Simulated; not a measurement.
The numbers below are computed, except where a source is named.
Species: the lanthanum ion La+. Configuration: [Xe] 5d2.

Level of theory: Dirac Kohn-Sham, PBE, spin-unpolarised, spherical densities, finite nucleus; open shells fill j = l - 1/2 first; Fermi nuclear charge, rms radius 4.855 fm (a radial shooting solver on a logarithmic mesh with Libxc functionals).

Energy parts (hartree):
part                       energy
total                  -8496.9185
kinetic                 9092.2753
electron-nucleus      -20664.0211
Hartree                 3278.6788
exchange-correlation    -203.8515

Orbitals (lengths in bohr, moments of r in powers of bohr; <r^-3> diverges for s and p1/2; r(90%) holds 90 % of the orbital's charge):
orbital,occ.,eigenvalue (hartree),<r^-3>,<r^2>,r(90%),small-component weight
1s1/2,2,-1422.904,-,0.0008538,0.0452,4.44e-02
2s1/2,2,-226.5337,-,0.01356,0.166,9.62e-03
2p1/2,2,-213.6599,-,0.009960,0.148,9.65e-03
2p3/2,4,-198.4779,6682,0.01123,0.156,9.09e-03
3s1/2,2,-48.55728,-,0.09284,0.419,2.93e-03
3p1/2,2,-43.12805,-,0.08769,0.413,2.87e-03
3p3/2,4,-40.16911,1336,0.09532,0.430,2.71e-03
3d3/2,4,-30.65731,218.0,0.07846,0.404,2.59e-03
3d5/2,6,-30.02431,198.9,0.08063,0.409,2.55e-03
4s1/2,2,-9.91179,-,0.4829,0.940,8.95e-04
4p1/2,2,-7.91377,-,0.5176,0.981,8.30e-04
4p3/2,4,-7.28438,285.2,0.5594,1.02,7.81e-04
4d3/2,4,-4.00844,38.39,0.6735,1.15,6.40e-04
4d5/2,6,-3.89916,34.73,0.6905,1.16,6.27e-04
4f5/2,0,-0.29951,3.669,1.899,2.08,3.04e-04
4f7/2,0,-0.28949,3.567,1.950,2.10,2.99e-04
5s1/2,2,-1.56394,-,2.749,2.25,1.97e-04
5p1/2,2,-1.02643,-,3.513,2.57,1.56e-04
5p3/2,4,-0.93597,40.61,3.847,2.69,1.43e-04
5d3/2,2,-0.26539,2.526,9.771,4.50,6.04e-05
5d5/2,0,-0.25837,2.246,10.14,4.58,5.82e-05
6s1/2,0,-0.27314,-,19.79,6.08,2.90e-05
6p1/2,0,-0.17958,-,30.26,7.54,1.87e-05
6p3/2,0,-0.17086,3.958,32.62,7.81,1.75e-05

The highest occupied level is 5d3/2 at -7.222 eV. The configuration is held as typed, so some empty levels lie below it. Summed over all electrons, <r^2> = 60.17 bohr^2, which gives a Langevin (diamagnetic) susceptibility term of -47.7 x 10^-6 cm^3/mol.

Timing: the run behind this needed 0.2 s of wall time on one thread (processor not recorded).
